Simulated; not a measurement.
Computed with an electronic-structure code on PBE0-D4/def2-TZVP structures; ΔE is electronic, products minus reactants. CCSD(T)/CBS is the MP2 limit (def2-TZVPP, def2-QZVPP) plus CCSD(T) − MP2 in def2-TZVPP, frozen cores. DFT in def2-TZVPP. Elements past krypton have def2 core potentials. For Ga, In outer-core shells are correlated without core-valence functions, which leaves a few kJ/mol of doubt a bond. Scalar relativity is left out up to krypton. Each species was taken in one conformer, which may not be the lowest.

Reaction (redistribution): `[SiH3][O][InH][Cl]` + `CC(C)[NH][GaH][F]` → `CC(C)[NH][InH][Cl]` + `[F][GaH][O][SiH3]`

| level | ΔE (kJ/mol) |
| --- | --- |
| PBE-D4 | 2.8 |
| PBE0-D4 | 1.9 |
| HF/CBS(def2) | -0.2 |
| MP2/CBS(def2) | -0.1 |

(1) What does CCSD(T)/CBS give? (Best estimate.)

Largest T1 diagnostic among the species: 0.014.

Results:

(1) Computed: +2.2 kJ/mol. The listed levels differ from it by 0.6, -0.3, -2.4, -2.3 kJ/mol.

CCSD(T)/CBS has its own doubt, a few kJ/mol and more with outer-core shells, so smaller differences from it don't rank the levels.

Wall times of runs on species here: PBE0-D4/def2-TZVP vibrational analysis (2 runs), 32 to 98 s each. They ran on 2 to 4 threads of AMD EPYC 7R13 or Arm Neoverse V2, plus one NVIDIA H100 GPU for one of the runs. Shared hosts and GPUs; development build.
